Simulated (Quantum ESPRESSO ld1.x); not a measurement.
All-electron atom: Pa XXII in [Xe] 4f14 5d2.

All-electron calculation, scalar-relativistic Kohn-Sham, LDA (Slater exchange, VWN5 correlation), spin-polarised, spherical densities, point nucleus; open shells are filled with parallel spins first. Program: ld1.x of Quantum ESPRESSO 7.5.

Energy parts (eV):
total: -735653.1
kinetic: 862844.9
electron-nucleus: -1827443.9
Hartree: 240669.6
exchange-correlation: -11723.7

Orbitals (lengths in bohr, moments of r in powers of bohr):
orbital  occ.  eigenvalue (eV)  <1/r>      <r^2>
1s up       1          -113448  120.6  0.0002697
1s down     1          -113448  120.6  0.0002697
2s up       1         -21511.9  28.39   0.004037
2s down     1         -21511.4  28.39   0.004037
2p up       3         -18013.6  23.81   0.003592
2p down     3         -18013.1  23.81   0.003592
3s up       1         -5757.79  10.47    0.02584
3s down     1         -5757.50  10.47    0.02584
3p up       3         -4784.23  9.185    0.02761
3p down     3         -4783.92  9.185    0.02761
3d up       5         -3928.34  8.536    0.02295
3d down     5         -3927.92  8.536    0.02295
4s up       1         -1794.38  4.581     0.1191
4s down     1         -1793.86  4.581     0.1191
4p up       3         -1474.93  4.042     0.1384
4p down     3         -1474.39  4.042     0.1383
4d up       5         -1150.01  3.660     0.1502
4d down     5         -1149.39  3.661     0.1501
4f up       7         -804.137  3.329     0.1480
4f down     7         -803.469  3.331     0.1476
5s up       1         -724.774  2.151     0.4762
5s down     1         -722.251  2.155     0.4750
5p up       3         -617.861  1.909     0.5744
5p down     3         -615.022  1.912     0.5733
5d up       2         -500.617  1.686     0.7023
5d down     0         -497.629  1.688     0.7020
6s up       0         -389.071  1.214      1.453
6s down     0         -386.925  1.209      1.461
6p up       0         -343.667  1.102      1.728
6p down     0         -341.857  1.097      1.739

The highest occupied level is 5d up at -500.62 eV. The density falls to 0.001 e/bohr^3 at r = 1.71 bohr. Summed over all electrons, <r^2> = 10.92 bohr^2, which gives a Langevin (diamagnetic) susceptibility term of -8.64 x 10^-6 cm^3/mol. Spin moment in Bohr magnetons: 2. For comparison, the ionisation energy in NIST's Atomic Spectra Database is 518 eV (theoretical). In exact Kohn-Sham theory the highest level is minus the ionisation energy, but local and semilocal functionals leave it too shallow, through self-interaction and a potential that decays too fast; potentials with the right tail come closer.

Beside tabulated values, note that scalar-relativistic runs lack spin-orbit coupling.

The run behind this took 0.93 s on one thread (processor not recorded).
